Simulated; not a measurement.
Reactions of CH6AlFOSi (`F[CH2][AlH][O][SiH3]`).

Isolated molecules relaxed with PBE0-D4/def2-TZVP; ΔE leaves out vibrations. CCSD(T)/CBS adds triple-zeta CCSD(T) − MP2 to the extrapolated MP2 energy (def2 sets, frozen cores). This one scheme is used for every species. Triplets are unrestricted, without spin–orbit coupling. Each species was taken in one conformer, which may not be the lowest.

(1) Order these by ΔE at CCSD(T)/CBS, lowest first. (Estimate.)
A. `F[CH2][AlH][O][SiH3]` → `[F][AlH][O][SiH3]` + `[CH2]` (triplet)
B. `F[CH2][AlH][O][SiH3]` + `BN[SiH2]C` → `BN([SiH3])[SiH2]C` + `[OH][AlH][CH2]F`
C. `F[CH2][AlH][O][SiH3]` + H–F → `F[CH2][AlH][F]` + `O[SiH3]`
D. `F[CH2][AlH][O][SiH3]` + H–F → `[F][AlH][O][SiH3]` + `CF`
E. `F[CH2][AlH][O][SiH3]` + CH₃SH → `C[S][AlH][CH2]F` + `O[SiH3]`
F. `F[CH2][AlH][O][SiH3]` → `[AlH2][O][SiH3]` + `[CH]F`
G. `F[CH2][AlH][O][SiH3]` + `O[SiH2]O` → `O[SiH2]OCF` + `[AlH2][O][SiH3]`
H. `F[CH2][AlH][O][SiH3]` + H₂ → `[AlH2][O][SiH3]` + `CF`

Largest T1 diagnostic: 0.018, for `[CH]F`.

Answers

(1) D (-213.9 kJ/mol), H (-41.1 kJ/mol), C (-19.1 kJ/mol), G (+32.2 kJ/mol), E (+50.0 kJ/mol), B (+63.6 kJ/mol), A (+164.0 kJ/mol), F (+377.5 kJ/mol).

Wall times of runs on species here: PBE0-D4/def2-TZVP vibrational analysis (14 runs), 0.15 s to 3.8 min each. They ran on 2 to 4 threads of various AMD EPYC, Arm Neoverse and Intel Xeon processors (where recorded), plus one NVIDIA H100 GPU for one of the runs. Some shared hosts and GPUs; development build.
